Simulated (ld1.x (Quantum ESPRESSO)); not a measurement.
**Building the PAW potential for Hg (Z = 80) (PBE, scalar-relativistic).**

Input for ld1.x (Quantum ESPRESSO) 7.5:

```
&input
   title='Hg', zed=80., rel=1, dft='PBE', iswitch=3,
   config='[Xe] 4f14 5d10 6s2 6p0',
   nld=3, rlderiv=4.45, eminld=-3.0, emaxld=5.0, deld=0.02
 /
 &inputp
   pseudotype=3, lpaw=.true., tm=.true., lloc=-1, rcloc=1.45,
   nlcc=.false.,
   which_augfun='PSQ', rmatch_augfun=1.35,
   file_pseudopw='Hg.UPF', file_wfcaegen='ae.wfc', file_wfcncgen='nc.wfc', file_beta='beta', file_chi='chi', file_wfcusgen='us.wfc'
 /
6
6S  1  0   2.00   0.00  2.20  2.35  0.0
6S  1  0   0.00   1.95  2.20  2.35  0.0
6P  2  1   0.00   0.00  2.95  4.10  0.0
6P  2  1   0.00   3.40  2.95  4.10  0.0
5D  3  2  10.00   0.00  1.30  1.55  0.0
5D  3  2   0.00   0.40  1.30  1.55  0.0
 &test
   configts(1)='5d10 6s2 6p0'
 /
```

Command:

```bash
ld1.x < Hg.in > Hg.out
```

The program printed (shortened: banner, matrices, multipoles, cross overlaps and the repeated all-electron block are left out):

```
Program LD1 v.7.5
     --------------------------- All-electron run ----------------------------

     Hg
     scalar relativistic calculation

     atomic number is 80.00
     dft =PBE   lsd =0 sic =0 latt =0  beta=0.20 tr2=1.0E-14
     Exchange-correlation= PBE
                           (   1   4   3   4   0   0   0)
     mesh =1279 r(mesh) =  98.78773 a.u. xmin = -7.00 dx = 0.01250
     1 Ry =  13.60569312 eV, c = 137.03599908

     n l     nl                  e(Ry)          e(Ha)          e(eV)
     1 0     1S 1( 2.00)     -6114.2189     -3057.1094    -83188.1858
     2 0     2S 1( 2.00)     -1083.6157      -541.8078    -14743.3425
     2 1     2P 1( 6.00)      -934.2430      -467.1215    -12711.0234
     3 0     3S 1( 2.00)      -257.1447      -128.5723     -3498.6314
     3 1     3P 1( 6.00)      -213.9981      -106.9990     -2911.5919
     4 0     4S 1( 2.00)       -56.5392       -28.2696      -769.2548
     4 1     4P 1( 6.00)       -42.3970       -21.1985      -576.8407
     3 2     3D 1(10.00)      -168.6586       -84.3293     -2294.7168
     5 0     5S 1( 2.00)        -8.6862        -4.3431      -118.1816
     5 1     5P 1( 6.00)        -4.8888        -2.4444       -66.5152
     4 2     4D 1(10.00)       -25.6322       -12.8161      -348.7442
     4 3     4F 1(14.00)        -7.0476        -3.5238       -95.8877
     5 2     5D 1(10.00)        -0.7247        -0.3624        -9.8601
     6 0     6S 1( 2.00)        -0.5010        -0.2505        -6.8165
     6 1     6P 1( 0.00)        -0.0769        -0.0384        -1.0459

     final scf error:  8.0E-15 reached in  36 iterations

     Etot =  -39245.432733 Ry,  -19622.716367 Ha, -533961.314250 eV

     Ekin =   44069.436886 Ry,   22034.718443 Ha,  599595.234369 eV
     Encl =  -97785.010459 Ry,  -48892.505229 Ha,-1330432.844334 eV
     Eh   =   15210.777881 Ry,    7605.388940 Ha,  206953.176010 eV
     Exc  =    -740.637041 Ry,    -370.318520 Ha,  -10076.880295 eV

     normalization and overlap integrals

     s(1S/1S) =  1.000000  <r> =   0.0166  <r2> =    0.0004  r(max) =   0.0102
     s(2S/2S) =  1.000000  <r> =   0.0699  <r2> =    0.0058  r(max) =   0.0589
     s(2P/2P) =  1.000000  <r> =   0.0633  <r2> =    0.0049  r(max) =   0.0488
     s(3S/3S) =  1.000000  <r> =   0.1806  <r2> =    0.0373  r(max) =   0.1662
     s(3P/3P) =  1.000000  <r> =   0.1821  <r2> =    0.0385  r(max) =   0.1662
     s(4S/4S) =  1.000000  <r> =   0.3992  <r2> =    0.1798  r(max) =   0.3746
     s(4P/4P) =  1.000000  <r> =   0.4254  <r2> =    0.2057  r(max) =   0.3938
     s(3D/3D) =  1.000000  <r> =   0.1650  <r2> =    0.0319  r(max) =   0.1361
     s(5S/5S) =  1.000000  <r> =   0.9014  <r2> =    0.9114  r(max) =   0.8232
     s(5P/5P) =  1.000000  <r> =   1.0396  <r2> =    1.2223  r(max) =   0.9328
     s(4D/4D) =  1.000000  <r> =   0.4489  <r2> =    0.2327  r(max) =   0.4037
     s(4F/4F) =  1.000000  <r> =   0.4825  <r2> =    0.2810  r(max) =   0.3653
     s(5D/5D) =  1.000000  <r> =   1.4992  <r2> =    2.6878  r(max) =   1.1682
     s(6S/6S) =  1.000000  <r> =   2.6974  <r2> =    8.3850  r(max) =   2.2100
     s(6P/6P) =  1.000000  <r> =   4.5917  <r2> =   25.5296  r(max) =   3.3383

     ------------------------ End of All-electron run ------------------------

     --------------------- Generating PAW atomic setup --------------------

      Generating local potential from pseudized AE potential:
      Matching radius rcloc =   1.4500

      Local pseudo, rcloc= 1.445 Estimated cut-off energy=    12.24 Ry

      Computing core charge for PAW:

       r > 0.97 : true rho core
       r < 0.97 : rho core = a sin(br)/r    a=  23.69  b=   2.56

      Integrated core pseudo-charge :  13.95
      Wfc-us  6S rcutus= 2.323  Estimated cut-off energy=     8.39 Ry
      Wfc-us  6S rcutus= 2.323  Estimated cut-off energy=    13.55 Ry
      Wfc-us  6P rcutus= 4.129  Estimated cut-off energy=     4.50 Ry
      Wfc-us  6P rcutus= 4.129  Estimated cut-off energy=     6.95 Ry
      Wfc-us  5D rcutus= 1.557  Estimated cut-off energy=    47.44 Ry
      Wfc-us  5D rcutus= 1.557  Estimated cut-off energy=    51.52 Ry

     Required augmentation: PSQ   radius:    1.350000

     Q pseudized with Bessel functions
     Expected ecutrho=     221.6795 due to l1=  2   l2=  2

     Estimated PAW energy = -804.962046 Ryd

     ------------------- End of pseudopotential generation -------------------

     Computing logarithmic derivative in   4.42267
     Computing logarithmic derivative in   4.42267
     Computing the partial wave expansion
     R is outside the sphere for l=    0 j= 0.00
     R is outside the sphere for l=    0 j= 0.00
     R is outside the sphere for l=    1 j= 0.00
     R is outside the sphere for l=    1 j= 0.00
     R is outside the sphere for l=    2 j= 0.00
     R is outside the sphere for l=    2 j= 0.00

     ---------------------- Testing the pseudopotential ----------------------

     Hg
     scalar relativistic calculation

     atomic number is 80.00   valence charge is 12.00
     dft = SLA  PW   PBX  PBC   lsd =0 sic =0 latt =0  beta=0.20 tr2=1.0E-14
     mesh =1279 r(mesh) =  98.78773 xmin = -7.00 dx = 0.01250

     n l     nl             e AE (Ry)        e PS (Ry)    De AE-PS (Ry)
     3 2     5D   1(10.00)       -0.72470       -0.72471        0.00001
     1 0     6S   1( 2.00)       -0.50100       -0.50100        0.00000
     2 1     6P   1( 0.00)       -0.07687       -0.07687        0.00000

     eps = 1.3E-16  iter =  4

     Etot =  -39245.432733 Ry,  -19622.716367 Ha, -533961.314250 eV
     Etotps =  -804.962105 Ry,    -402.481052 Ha,  -10952.067373 eV

     Ekin =     192.378503 Ry,      96.189252 Ha,    2617.442879 eV
     Encl =    -334.944357 Ry,    -167.472178 Ha,   -4557.150131 eV
     Ehrt =      78.240771 Ry,      39.120386 Ha,    1064.519922 eV
     Ecxc =    -740.637022 Ry,    -370.318511 Ha,  -10076.880043 eV

     ---------------------- End of pseudopotential test ----------------------
```

Note: ghost state, extra bound levels that the all-electron valence spectrum of the same l lacks: s at -223.0 eV (p not tested). A true bound ghost makes a file unfit for plane-wave use. Its overlap operator is not positive definite in a basis up to 400 Ry (lowest eigenvalue p -0.05), so the file is unfit for use: the generalised eigenproblem breaks down once the basis is large enough, and its test numbers describe a broken file.

Generation and configuration tests took about 2.1 s on one core of a shared server CPU.

Transferability test of the new file with ld1.x, input:

```
&input
   title='Hg', zed=80., rel=1, dft='PBE', iswitch=2,
   config='[Xe] 4f14 5d10 6s2 6p0'
 /
 &test
   file_pseudo='Hg.UPF', nconf=8,
   configts(1)='5d10 6s2 6p0',
   configts(2)='5d10 6s1 6p0',
   configts(3)='5d10 6s0 6p0',
   configts(4)='5d9 6s0 6p0',
   configts(5)='5d10 6s1.5 6p0',
   configts(6)='5d10 6s0 6p2',
   configts(7)='5d8 6s0 6p0',
   configts(8)='5d10 6s1 6p1'
 /
```

```bash
ld1.x < Hg.test.in > Hg.test.out
```

Pseudopotential blocks of its output, shortened (energy terms left out):

```
     ---------------------- Testing the pseudopotential ----------------------

     n l     nl             e AE (Ry)        e PS (Ry)    De AE-PS (Ry)
     3 2     5D   1(10.00)       -0.72470       -0.72471        0.00001
     1 0     6S   1( 2.00)       -0.50100       -0.50100        0.00000
     2 1     6P   1( 0.00)       -0.07687       -0.07687        0.00000

     eps = 1.3E-16  iter =  4

     Etot =  -39245.432733 Ry,  -19622.716367 Ha, -533961.314251 eV
     Etotps =  -804.962105 Ry,    -402.481052 Ha,  -10952.067373 eV

     ---------------------- End of pseudopotential test ----------------------

          ---------------------- Testing the pseudopotential ----------------------

     n l     nl             e AE (Ry)        e PS (Ry)    De AE-PS (Ry)
     3 2     5D   1(10.00)       -1.38485       -1.38515        0.00029
     1 0     6S   1( 1.00)       -1.08135       -1.08064       -0.00071
     2 1     6P   1( 0.00)       -0.54743       -0.54722       -0.00021

     eps = 3.4E-15  iter = 12

     Etot =  -39244.647215 Ry,  -19622.323607 Ha, -533950.626722 eV
     Etotps =  -804.176564 Ry,    -402.088282 Ha,  -10941.379543 eV
     dEtot_ae =       0.785519 Ry
     dEtot_ps =       0.785541 Ry,   Delta E=      -0.000022 Ry

     ---------------------- End of pseudopotential test ----------------------

          ---------------------- Testing the pseudopotential ----------------------

     n l     nl             e AE (Ry)        e PS (Ry)    De AE-PS (Ry)
     3 2     5D   1(10.00)       -2.11540       -2.11708        0.00168
     1 0     6S   1( 0.00)       -1.71684       -1.71434       -0.00250
     2 1     6P   1( 0.00)       -1.09195       -1.09093       -0.00101

     eps = 6.9E-15  iter = 11

     Etot =  -39243.252559 Ry,  -19621.626280 Ha, -533931.651472 eV
     Etotps =  -802.782862 Ry,    -401.391431 Ha,  -10922.417260 eV
     dEtot_ae =       2.180174 Ry
     dEtot_ps =       2.179243 Ry,   Delta E=       0.000931 Ry

     ---------------------- End of pseudopotential test ----------------------

          ---------------------- Testing the pseudopotential ----------------------

     n l     nl             e AE (Ry)        e PS (Ry)    De AE-PS (Ry)
     3 2     5D   1( 9.00)       -3.12207       -3.13804        0.01597  !
     1 0     6S   1( 0.00)       -2.51028       -2.51336        0.00307
     2 1     6P   1( 0.00)       -1.77067       -1.77492        0.00425

     eps = 5.0E-15  iter = 13

     Etot =  -39240.641436 Ry,  -19620.320718 Ha, -533896.125329 eV
     Etotps =  -800.162754 Ry,    -400.081377 Ha,  -10886.768882 eV
     dEtot_ae =       4.791297 Ry
     dEtot_ps =       4.799351 Ry,   Delta E=      -0.008053 Ry

     ---------------------- End of pseudopotential test ----------------------

          ---------------------- Testing the pseudopotential ----------------------

     n l     nl             e AE (Ry)        e PS (Ry)    De AE-PS (Ry)
     3 2     5D   1(10.00)       -1.04467       -1.04473        0.00007
     1 0     6S   1( 1.50)       -0.78314       -0.78289       -0.00025
     2 1     6P   1( 0.00)       -0.29976       -0.29969       -0.00007

     eps = 4.4E-15  iter = 14

     Etot =  -39245.112551 Ry,  -19622.556276 Ha, -533956.957948 eV
     Etotps =  -804.641856 Ry,    -402.320928 Ha,  -10947.710168 eV
     dEtot_ae =       0.320182 Ry
     dEtot_ps =       0.320249 Ry,   Delta E=      -0.000066 Ry

     ---------------------- End of pseudopotential test ----------------------

          ---------------------- Testing the pseudopotential ----------------------

     n l     nl             e AE (Ry)        e PS (Ry)    De AE-PS (Ry)
     3 2     5D   1(10.00)       -1.01557       -1.01626        0.00069
     1 0     6S   1( 0.00)       -0.70677       -0.70598       -0.00080
     2 1     6P   1( 2.00)       -0.21092       -0.21065       -0.00027

     eps = 6.8E-15  iter = 14

     Etot =  -39244.508455 Ry,  -19622.254227 Ha, -533948.738796 eV
     Etotps =  -804.038014 Ry,    -402.019007 Ha,  -10939.494475 eV
     dEtot_ae =       0.924279 Ry
     dEtot_ps =       0.924091 Ry,   Delta E=       0.000188 Ry

     ---------------------- End of pseudopotential test ----------------------

          ---------------------- Testing the pseudopotential ----------------------

     n l     nl             e AE (Ry)        e PS (Ry)    De AE-PS (Ry)
     3 2     5D   1( 8.00)       -4.20591       -4.24284        0.03693  !
     1 0     6S   1( 0.00)       -3.36327       -3.37960        0.01633  !
     2 1     6P   1( 0.00)       -2.51656       -2.53288        0.01632  !

     eps = 9.2E-15  iter = 17

     Etot =  -39236.984425 Ry,  -19618.492212 Ha, -533846.369154 eV
     Etotps =  -796.478595 Ry,    -398.239298 Ha,  -10836.643344 eV
     dEtot_ae =       8.448309 Ry
     dEtot_ps =       8.483510 Ry,   Delta E=      -0.035201 Ry

     ---------------------- End of pseudopotential test ----------------------

          ---------------------- Testing the pseudopotential ----------------------

     n l     nl             e AE (Ry)        e PS (Ry)    De AE-PS (Ry)
     3 2     5D   1(10.00)       -0.88438       -0.88465        0.00027
     1 0     6S   1( 1.00)       -0.61674       -0.61642       -0.00032
     2 1     6P   1( 1.00)       -0.15271       -0.15261       -0.00010

     eps = 9.0E-15  iter = 12

     Etot =  -39244.988876 Ry,  -19622.494438 Ha, -533955.275261 eV
     Etotps =  -804.518206 Ry,    -402.259103 Ha,  -10946.027828 eV
     dEtot_ae =       0.443858 Ry
     dEtot_ps =       0.443898 Ry,   Delta E=      -0.000041 Ry

     ---------------------- End of pseudopotential test ----------------------
```
